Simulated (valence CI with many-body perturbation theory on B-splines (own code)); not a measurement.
# Mt³⁷⁺: what each term of the Hamiltonian does

Computed by relativistic CI+MBPT: four valence electrons over a frozen Dirac-Fock core [Xe] 4f14, radial functions for each j: 9 s, 9 p, 10 d, 8 f, 5 g, 3 h, 1 i, with the one-electron correlation potential Σ1 (screened to all orders), the two-electron term Σ2, the three-electron term Σ3, Breit, model QED; selected single and double excitations, second order for the rest (own B-spline code, finite nucleus).

No measured spectrum was set against this ion. As an estimate, large intervals hold to a few tenths of a per cent, small ones and those within an open d or f shell to about a per cent. The list stops below the first excitations out of the core. Only levels of the ground parity were solved; by the run's estimate the other parity begins above the list, which can be wrong where configurations are misplaced.

Each rung adds one term. CI alone is the Dirac-Coulomb CI over the frozen core; QED comes last and gives the full result, which names the levels. Energies are above (5d3/2^4) J=0 on the same rung, in cm⁻¹.

Levels are named by their leading jj configuration (3d3/2^4 stands for four electrons in 3d with j = 3/2), which in mixed levels can hold well under half, so a name can repeat and another be missing. Letters in brackets count levels of one name in rising energy.

```csv
Level,CI alone
(5d3/2^3 5d5/2) J=1,248242
(5d3/2^3 5d5/2) J=4,283806
(5d3/2^3 5d5/2) J=2,289667
(5d3/2^3 5d5/2) J=3,298079
(5d3/2^2 5d5/2^2) J=2 [a],518646
(5d3/2^2 5d5/2^2) J=0 [a],518924
(5d3/2^2 5d5/2^2) J=4 [a],530803
(5d3/2^2 5d5/2^2) J=3 [a],533452
(5d3/2^2 5d5/2^2) J=5,547016
(5d3/2^2 5d5/2^2) J=6,557896
(5d3/2^2 5d5/2^2) J=1,555265
(5d3/2^2 5d5/2^2) J=3 [b],563690
(5d3/2^2 5d5/2^2) J=4 [b],569248
(5d3/2^2 5d5/2^2) J=2 [b],570233
(5d3/2^2 5d5/2^2) J=2 [c],599702
(5d3/2^2 5d5/2^2) J=4 [c],614923
```

What do these energies become with core correlation, Breit and QED?

(5d3/2^3 5d5/2) J=1 248426 (+184); (5d3/2^3 5d5/2) J=4 280970 (-2836); (5d3/2^3 5d5/2) J=2 287737 (-1930); (5d3/2^3 5d5/2) J=3 295107 (-2972); (5d3/2^2 5d5/2^2) J=2 [a] 518309 (-336); (5d3/2^2 5d5/2^2) J=0 [a] 519489 (+565); (5d3/2^2 5d5/2^2) J=4 [a] 528980 (-1824); (5d3/2^2 5d5/2^2) J=3 [a] 531537 (-1915); (5d3/2^2 5d5/2^2) J=5 543181 (-3835); (5d3/2^2 5d5/2^2) J=6 552933 (-4963); (5d3/2^2 5d5/2^2) J=1 553625 (-1640); (5d3/2^2 5d5/2^2) J=3 [b] 560593 (-3096); (5d3/2^2 5d5/2^2) J=4 [b] 565223 (-4024); (5d3/2^2 5d5/2^2) J=2 [b] 567535 (-2698); (5d3/2^2 5d5/2^2) J=2 [c] 598357 (-1345); (5d3/2^2 5d5/2^2) J=4 [c] 610081 (-4843).

How does the ionisation energy move along the ladder, and which term matters most?

CI alone 1309.2, + Σ1 1311.8, + Σ2 1313.7, + Σ3 1313.7, + Breit 1312.5, + QED 1312.7 eV. The largest step is Σ1, 2.6 eV. NIST lists 1311 ± 4 eV (theoretical).

Run time: the run behind this took 2.1 min of wall time on one thread of Arm Neoverse V2. The host was shared with other jobs.
